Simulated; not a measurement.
Question: Coulomb parameter of the 4f shell of the samarium ion Sm+ in the model configuration [Xe] 4f5 5d1 6s1, as a second difference U = [E(n + 0.5) + E(n - 0.5) - 2 E(n)] / (0.5)^2 with all orbitals relaxed. "Bare": the charge of the atom changes with n. "Screened": the 5d shell takes up the change at fixed total charge, which measures U(4f,4f) + U(5d,5d) - 2 U(4f,5d). All-electron calculation, scalar-relativistic Kohn-Sham, PBE, spin-unpolarised, spherical densities, finite nucleus; Fermi nuclear charge, rms radius 5.0819 fm. Program: a radial shooting solver on a logarithmic mesh with Libxc functionals. Estimate both.

Answer: U(bare) = 15.054 eV, U(screened by 5d) = 4.805 eV, against the Slater integral F0(4f,4f) = 27.602 eV with frozen orbitals.

Timing: 5 timed runs behind this needed 0.16 to 0.17 s of wall time each (median 0.16 s), on one thread (processor not recorded).
